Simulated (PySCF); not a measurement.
Isomers of C7H12O, mass 112.089 u with the commonest isotopes. Level of theory: PBE0/pcSseg-1 in PySCF (dipole) on a GFN2-xTB geometry, gas phase. One conformer each, none proved a minimum here; rigid rotors.

**Question.** Order these by dipole moment, smallest first.
A. `[CH2:1]=[C:2]1[CH2:3][CH2:4][C@@:5]1([CH3:6])[O:7][CH3:8]` with C4–C5–O7–C8 160°
B. `C[C@]12CC[C@H](CC1)O2`
C. `[O:1]=[CH:2][CH:3]1[CH2:4][CH2:5][CH2:6][CH2:7][CH2:8]1` with O1–C2–C3–C4 -16°, C2–C3–C4–C5 -70°, C3–C4–C5–C6 -56°, C4–C5–C6–C7 58°, C5–C6–C7–C8 -59°
D. `[CH3:1][C:2]#[C:3][CH2:4][C@@H:5]([OH:6])[CH2:7][CH3:8]` with C3–C4–C5–O6 -63°, C4–C5–O6–H 58°, C4–C5–C7–C8 175°

**Answer.** A (1.02 D), B (1.47 D), D (1.84 D), C (2.65 D).

**Question.** Order these by rotational constant A, largest first.
A. `[CH3:1][O:2][C@H:3]1[CH:4]=[CH:5][CH2:6][CH2:7][CH2:8]1` with C1–O2–C3–C4 166°, O2–C3–C4–C5 142°, C4–C5–C6–C7 14°, C5–C6–C7–C8 -45°, C6–C7–C8–C3 64°
B. `[CH3:1][C:2]#[C:3][CH2:4][C@@H:5]([OH:6])[CH2:7][CH3:8]` with C3–C4–C5–O6 -63°, C4–C5–O6–H 58°, C4–C5–C7–C8 175°
C. `[CH3:1][O:2][C@H:3]1[CH2:4][CH:5]=[CH:6][CH2:7][CH2:8]1` with C1–O2–C3–C4 72°, O2–C3–C4–C5 164°, C3–C4–C5–C6 -13°, C5–C6–C7–C8 -17°, C6–C7–C8–C3 49° (4-methoxycyclohexene)
D. `C[C@]12CC[C@H](CC1)O2`
E. `[O:1]=[CH:2][CH:3]1[CH2:4][CH2:5][CH2:6][CH2:7][CH2:8]1` with O1–C2–C3–C4 -16°, C2–C3–C4–C5 -70°, C3–C4–C5–C6 -56°, C4–C5–C6–C7 58°, C5–C6–C7–C8 -59°
F. `[CH2:1]=[C:2]1[CH2:3][CH2:4][C@@:5]1([CH3:6])[O:7][CH3:8]` with C4–C5–O7–C8 160°

**Answer.** A (4357 MHz), C (4250 MHz), B (3293 MHz), D (3212 MHz), E (3018 MHz), F (2617 MHz).

**Question.** Order these by rotational constant B, smallest first.
A. `[CH3:1][O:2][C@H:3]1[CH:4]=[CH:5][CH2:6][CH2:7][CH2:8]1` with C1–O2–C3–C4 166°, O2–C3–C4–C5 142°, C4–C5–C6–C7 14°, C5–C6–C7–C8 -45°, C6–C7–C8–C3 64°
B. `[O:1]=[CH:2][CH:3]1[CH2:4][CH2:5][CH2:6][CH2:7][CH2:8]1` with O1–C2–C3–C4 -16°, C2–C3–C4–C5 -70°, C3–C4–C5–C6 -56°, C4–C5–C6–C7 58°, C5–C6–C7–C8 -59°
C. `[C@]12(C)O[C@@H](CC2)CC1`
D. `[CH3:1][CH2:2][C@@:3]12[CH2:4][CH2:5][CH2:6][C@@H:7]1[O:8]2` with C1–C2–C3–C4 64°, C2–C3–C4–C5 168°, C3–C4–C5–C6 -29°, C4–C5–C6–C7 29°, C5–C6–C7–O8 45°
E. `[CH3:1][C:2]#[C:3][CH2:4][C@@H:5]([OH:6])[CH2:7][CH3:8]` with C3–C4–C5–O6 -63°, C4–C5–O6–H 58°, C4–C5–C7–C8 175°
F. `[CH2:1]=[C:2]1[CH2:3][CH2:4][C@@:5]1([CH3:6])[O:7][CH3:8]` with C4–C5–O7–C8 160°

**Answer.** E (1024 MHz), A (1413 MHz), D (1578 MHz), B (1813 MHz), F (1917 MHz), C (2282 MHz).

| SMILES | point group | Ia (u·Å²) | Ib (u·Å²) | Ic (u·Å²) | κ | μa (D) | μb (D) | μc (D) |
| --- | --- | --- | --- | --- | --- | --- | --- | --- |
| C[C@]12CC[C@H](CC1)O2 | Cs | 157.35 | 221.48 | 265.09 | -0.42 | 0.36 | 0.00 | 1.43 |
| CO[C@H]1C=CCCC1 | C1 | 115.99 | 357.69 | 444.79 | -0.83 | 0.31 | 1.30 | 0.66 |
| C=C(C)[C@@H]1C[C@@H]1OC | C1 | 157.18 | 351.75 | 403.95 | -0.81 | 1.23 | 0.67 | 0.38 |
| O=CC1CCCCC1 | C1 | 167.46 | 278.80 | 329.85 | -0.62 | 1.76 | 1.57 | 1.21 |
| CC#CC[C@@H](O)CC | C1 | 153.49 | 493.61 | 538.43 | -0.93 | 1.31 | 0.97 | 0.86 |
| C=C1CC[C@@]1(C)OC | C1 | 193.08 | 263.69 | 313.26 | -0.40 | 0.25 | 0.67 | 0.72 |
| CO[C@H]1CC=CCC1 | C1 | 118.92 | 354.31 | 441.41 | -0.82 | 0.07 | 0.68 | 0.86 |
| CC[C@@]12CCC[C@@H]1O2 | C1 | 119.67 | 320.22 | 371.56 | -0.85 | 0.13 | 0.72 | 1.74 |

Timing: 8 timed runs behind this (PBE0/pcSseg-1 NMR shielding; inputs of 20 atoms) took 25 s to 2.9 min of wall time each (median 32 s), on one thread of various Arm Neoverse and Intel Xeon processors (where recorded). Some hosts were shared with other jobs.
